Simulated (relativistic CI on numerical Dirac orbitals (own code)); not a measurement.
Forbidden transitions in Cm XCI

Computed by Dirac-Coulomb-Breit CI, orbitals from a KLI potential per configuration, model QED (radiative potential, 1s self-energy scaled to tabulated hydrogen-like ionisation energies), unscaled Slater integrals (own radial code, finite nucleus).

Configuration list (outside the closed core 1s2): 2s2 2p2, 2s 2p3, 2p4, 2s2 2p 3s, 2s2 2p 3p, 2p3 3s, 2s2 2p 3d, 2p3 3p, 2p3 3d, 2s 2p2 3s, 2s 2p2 3p, 2s 2p2 3d, 2s2 2p 4s, 2s2 2p 4p, 2s2 2p 4d, 2s2 2p 4f. Levels of other configurations are missing.

```csv
λ vac (nm),Lower,Upper,Type,A (s⁻¹),gf,Branching (%)
0.05531,2s2 2p2 3P_1 [2],2s 2p2 3d 3D_3 [123],E2,3.85e+13,1.24e-02,2.9
0.05532,2s2 2p2 1D_2 [3],2s 2p2 3d 3F_4 [124],E2,5.74e+13,2.37e-02,3.6
0.05535,2s 2p3 3P°_2 [4],2p3 3d 3F°_4 [143],E2,6.41e+13,2.65e-02,31.4
0.05574,2s2 2p2 1D_2 [3],2s 2p2 3d 5D_4 [109],E2,2.89e+12,1.21e-03,2.7
0.05612,2s 2p3 3P°_2 [4],2p3 3d 3P°_0 [142],E2,6.30e+13,2.97e-03,23.7
0.05614,2s2 2p2 3P_1 [2],2s 2p2 3d 3F_2 [103],E2,2.00e+13,4.73e-03,2.2
0.05615,2s 2p3 3P°_2 [4],2p3 3d 3D°_1 [141],E2,5.72e+13,8.11e-03,3.7
0.05617,2s 2p3 3P°_2 [4],2p3 3d 3F°_3 [138],E2,2.81e+13,9.30e-03,6.2
0.05618,2s2 2p2 1D_2 [3],2s 2p2 3d 3G_3 [104],E2,1.96e+13,6.50e-03,3.6
0.05619,2s 2p3 3P°_2 [4],2p3 3d 3D°_2 [137],E2,4.24e+13,1.00e-02,5.4
0.05646,2s2 2p2 3P_0 [1],2s 2p2 3d 3D_2 [38],E2,4.59e+13,1.10e-02,5.4
0.05646,2s2 2p2 1D_2 [3],2s 2p2 3d 3G_4 [92],E2,4.38e+13,1.88e-02,18.4
0.05650,2s 2p3 1P°_1 [5],2p3 3d 3F°_3 [138],E2,3.44e+13,1.15e-02,7.6
0.05651,2s2 2p2 3P_1 [2],2s 2p2 3d 5F_3 [87],E2,3.14e+13,1.05e-02,2.0
0.05652,2s 2p3 1P°_1 [5],2p3 3d 3D°_2 [137],E2,2.04e+13,4.89e-03,2.6
0.05756,2s2 2p2 3P_1 [2],2s2 2p 3p 3P_2 [67],E2,2.86e+12,7.11e-04,5.3
0.05761,2s2 2p2 1D_2 [3],2s2 2p 3p 3P_2 [67],E2,6.59e+12,1.64e-03,12.3
0.05769,2s2 2p2 3P_1 [2],2s2 2p 3p 3D_3 [65],E2,5.68e+12,1.98e-03,10.9
0.05769,2s 2p3 5S°_2 [8],2s 2p2 3p 5D°_4 [175],E2,6.32e+12,2.84e-03,7.8
0.05772,2s2 2p2 1D_2 [3],2s2 2p 3p 1P_1 [66],E2,8.34e+12,1.25e-03,15.5
0.05773,2s2 2p2 1D_2 [3],2s2 2p 3p 3D_3 [65],E2,3.81e+12,1.33e-03,7.3
0.05790,2s2 2p2 3P_0 [1],2s2 2p 3p 3D_2 [29],E2,7.53e+12,1.89e-03,18.9
0.05800,2s 2p3 3P°_2 [4],2s 2p2 3p 3F°_4 [80],E2,7.02e+12,3.18e-03,19.8
0.07523,2s2 2p2 3P_2 [6],2s2 2p 3p 3D_3 [65],E2,5.75e+12,3.42e-03,11.0
0.07532,2s2 2p2 1D_2 [3],2s2 2p 3p 3D_2 [29],E2,5.05e+12,2.15e-03,12.7
0.07545,2s 2p3 5S°_2 [8],2s 2p2 3p 5D°_3 [77],E2,4.68e+12,2.80e-03,4.6
0.07548,2s 2p3 3D°_3 [9],2s 2p2 3p 3F°_4 [80],E2,4.65e+12,3.57e-03,13.1
0.08245,2s2 2p2 3P_2 [6],2s2 2p 3p 3D_2 [44],E2,9.45e+12,4.82e-03,30.6
0.08276,2s2 2p2 3P_1 [2],2s2 2p 3p 3D_1 [22],E2,6.74e+12,2.08e-03,43.2
0.08285,2s2 2p2 1D_2 [3],2s2 2p 3p 3D_1 [22],E2,6.75e+12,2.08e-03,43.3
```

Terms are leading LS components. Brackets give the number of a level in order of energy, since labels repeat. The list gives strong lines, with weight on those to low levels, among the lowest 200 of 274 levels, so that lines to higher ones, which can be the strongest, are missing. Levels whose partners in the same complex of configurations lie outside the list can be far off, and so can their lines. Rates are taken at the computed energies, electric ones in the length gauge.

At this charge energies of transitions that change n are usually good to better than 1 %, and those within a shell (Δn = 0) to a few per cent.

LS names give the leading component of a level, which can be under half, so a name can repeat, a term be missing and a line seem to break the LS rules.

The calculation behind this took 1.5 s on one thread (processor not recorded).
